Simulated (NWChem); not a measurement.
```
        SMILES  formula  geometry optimised at
-  -----------  -------  ---------------------
A       O[Se]O   H2SeO2          PBE0/def2-SVP
B      S[Se]Br   HSeSBr          PBE0/def2-SVP
C  C[O][Be][F]  CH3BeFO    PBE-D3(BJ)/def2-SVP
D   CN(C)[TeH]  C2H7NTe    PBE-D3(BJ)/def2-SVP
```

Question: Rank by dipole moment, lowest first, as NWChem gives it at PBE/def2-SVP; def2 core potentials past Kr. Flexible species stand in one conformer each, which need not be the lowest.

Answer: D (0.65 D), B (1.67 D), C (2.33 D), A (2.88 D)
